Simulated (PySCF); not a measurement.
**Radial density of At²⁺ (astatine, charge +2)**

wB97X-V, [Xe] 4f14 5d10 6s1 6p4, 6s spin antiparallel (an excited configuration). Calculation: PySCF 2.14, in x2c-TZVPPall (11s7p6d3f, 83 functions); the spin-free X2C one-electron Hamiltonian (Gaussian nucleus).

```csv
r (bohr),4πr²ρ (e/bohr),4πr²(ρα − ρβ)
0.0120,119.6,0.0027
0.0202,105.5,0.0212
0.0340,143.4,0.0117
0.0573,153.6,-0.0066
0.0963,132.5,0.0110
0.162,136.0,0.0065
0.273,95.06,0.0136
0.458,71.36,-0.0250
0.771,29.77,0.1547
1.30,11.82,-0.2317
2.18,3.475,0.6531
3.67,0.4316,0.1802
6.17,0.005703,0.0028
```

Densities and radii are taken from the X2C orbitals without a picture-change correction, which distorts them close to the nucleus.

Spin-orbit coupling is strong in this species (close to jj coupling), so the high-spin LS determinant is a model state, not a physical level. With the s spin flipped the determinant is a mixture of two multiplicities, not a spectroscopic state.
